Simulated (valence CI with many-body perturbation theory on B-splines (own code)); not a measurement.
# Ac58+: calculated level list

Computed by relativistic CI+MBPT: three valence electrons over a frozen Dirac-Fock core [Ar] 3d10, a basis of 11 s, 11 p, 10 d, 8 f, 5 g, 2 h functions for each j, with the one-electron correlation potential Σ1 (screened to all orders), the two-electron term Σ2, the three-electron term Σ3, Breit, model QED; selected single and double excitations, second order for the rest, scaled by the run's own slope (own B-spline code, finite nucleus).

The last digits are not significant, and no measured levels were compared; by estimate large intervals hold to a few tenths of a per cent, small ones and those within an open d or f shell to about a per cent.

Levels 136 to 171 of 171, with energies above the lowest level, (4s^2 4p1/2) J=1/2. "Leading %" is the weight of the configuration and term that name the level; weights of strongly mixed levels are sums over their largest components and can fall short. In the jj column 3d3/2^4 stands for four electrons in 3d with j = 3/2. Lifetimes count E1, E2, E3, M1 and M2 decay at the calculated energies, and are blank where another channel may lead or the interval is too uncertain; long ones can be off by a factor of two.

| No. | Configuration | Term | J | E (eV) | Leading % | g | Leading jj | Lifetime |
| --- | --- | --- | --- | --- | --- | --- | --- | --- |
| 136 | 4p2 4d | 2P | 1/2 | 1334.7 | 56 | 1.227 | 4p3/2^2 4d5/2 (97 %) | 200 fs |
| 137 | 4p 4d2 | 2H° | 9/2 | 1338.4 | 22 | 1.094 | 4p1/2 4d5/2^2 (77 %) | 642 fs |
| 138 | 4p 4d2 | 4D° | 7/2 | 1339.4 | 24 | 1.181 | 4p1/2 4d5/2^2 (74 %) | 467 fs |
| 139 | 4p 4d2 | 2D° | 3/2 | 1339.9 | 28 | 1.253 | 4p1/2 4d5/2^2 (85 %) | 626 fs |
| 140 | 4p 4d2 | 2F° | 5/2 | 1339.9 | 38 | 1.055 | 4p1/2 4d5/2^2 (86 %) | 686 fs |
| 141 | 4p2 4d | 2D | 5/2 | 1343.6 | 75 | 1.202 | 4p3/2^2 4d5/2 (99 %) | 229 fs |
| 142 | 4s 4d 4f | 4H° | 7/2 | 1347.7 | 86 | 0.694 | 4s 4d3/2 4f5/2 (99 %) | 318 fs |
| 143 | 4p 4d2 | 2P° | 1/2 | 1349.6 | 70 | 0.656 | 4p1/2 4d5/2^2 (96 %) | 728 fs |
| 144 | 4p2 4d | 2P | 3/2 | 1353.9 | 44 | 1.193 | 4p3/2^2 4d5/2 (96 %) | 176 fs |
| 145 | 4s 4d 4f | 4H° | 9/2 | 1355.0 | 53 | 0.980 | 4s 4d3/2 4f5/2 (90 %) | 269 fs |
| 146 | 4s 4d 4f | 4F° | 3/2 | 1355.1 | 66 | 0.562 | 4s 4d3/2 4f5/2 (95 %) | 244 fs |
| 147 | 4s 4d 4f | 4F° | 5/2 | 1356.9 | 41 | 1.012 | 4s 4d3/2 4f5/2 (93 %) | 251 fs |
| 148 | 4p2 4d | 2D | 5/2 | 1358.7 | 51 | 1.167 | 4p3/2^2 4d5/2 (94 %) | 165 fs |
| 149 | 4s 4d 4f | 4G° | 5/2 | 1365.5 | 67 | 0.706 | 4s 4d3/2 4f5/2 (95 %) | 213 fs |
| 150 | 4s 4d 4f | 4G° | 7/2 | 1366.0 | 48 | 1.022 | 4s 4d3/2 4f5/2 (77 %) | 234 fs |
| 151 | 4s 4d 4f | 2G° | 9/2 | 1371.8 | 27 | 1.152 | 4s 4d3/2 4f7/2 (94 %) | 272 fs |
| 152 | 4s 4d 4f | 2G° | 7/2 | 1372.4 | 37 | 1.077 | 4s 4d3/2 4f7/2 (78 %) | 283 fs |
| 153 | 4s 4d 4f | 4D° | 3/2 | 1373.0 | 30 | 1.303 | 4s 4d3/2 4f5/2 (92 %) | 232 fs |
| 154 | 4s 4d 4f | 4D° | 1/2 | 1374.9 | 57 | 0.450 | 4s 4d3/2 4f5/2 (93 %) | 214 fs |
| 155 | 4s 4d 4f | 4P° | 5/2 | 1376.9 | 32 | 1.290 | 4s 4d3/2 4f7/2 (94 %) | 271 fs |
| 156 | 4s 4d 4f | 4H° | 11/2 | 1377.3 | 66 | 1.131 | 4s 4d3/2 4f7/2 (85 %) | 304 fs |
| 157 | 4s 4d 4f | 2G° | 7/2 | 1379.8 | 27 | 1.126 | 4s 4d3/2 4f7/2 (90 %) | 236 fs |
| 158 | 4s 4d 4f | 2H° | 9/2 | 1381.8 | 62 | 0.970 | 4s 4d3/2 4f7/2 (86 %) | 293 fs |
| 159 | 4s 4d 4f | 2F° | 5/2 | 1385.3 | 35 | 1.161 | 4s 4d3/2 4f7/2 (91 %) | 229 fs |
| 160 | 4s 4d 4f | 2P° | 3/2 | 1388.7 | 38 | 1.076 | 4s 4d3/2 4f7/2 (87 %) | 228 fs |
| 161 | 4s 4d 4f | 4G° | 9/2 | 1410.6 | 55 | 1.125 | 4s 4d5/2 4f5/2 (95 %) | 761 fs |
| 162 | 4s 4d 4f | 4G° | 7/2 | 1411.8 | 30 | 1.155 | 4s 4d5/2 4f5/2 (95 %) | 683 fs |
| 163 | 4s 4d 4f | 4D° | 5/2 | 1413.2 | 44 | 1.173 | 4s 4d5/2 4f5/2 (95 %) | 676 fs |
| 164 | 4s 4d 4f | 4D° | 3/2 | 1416.5 | 46 | 1.147 | 4s 4d5/2 4f5/2 (95 %) | 644 fs |
| 165 | 4s 4d 4f | 4H° | 13/2 | 1417.6 | 100 | 1.224 | 4s 4d5/2 4f7/2 (100 %) | 1.52 ps |
| 166 | 4s 4d 4f | 4G° | 11/2 | 1417.8 | 48 | 1.181 | 4s 4d5/2 4f5/2 (71 %) | 731 fs |
| 167 | 4s 4d 4f | 4P° | 1/2 | 1419.1 | 83 | 2.210 | 4s 4d5/2 4f5/2 (99 %) | 695 fs |
| 168 | 4s 4d 4f | 2G° | 7/2 | 1420.0 | 65 | 0.959 | 4s 4d5/2 4f5/2 (79 %) | 653 fs |
| 169 | 4s 4d 4f | 4F° | 9/2 | 1421.8 | 61 | 1.237 | 4s 4d5/2 4f7/2 (98 %) | 975 fs |
| 170 | 4s 4d 4f | 2F° | 5/2 | 1423.7 | 57 | 0.925 | 4s 4d5/2 4f5/2 (92 %) | 705 fs |
| 171 | 4s 4d 4f | 2D° | 3/2 | 1425.1 | 52 | 1.070 | 4s 4d5/2 4f5/2 (77 %) | 696 fs |

Time and hardware: a run of the calculation behind this needed 1.7 min (wall time) on one thread of Arm Neoverse V1. The host was shared, so the time is rough.
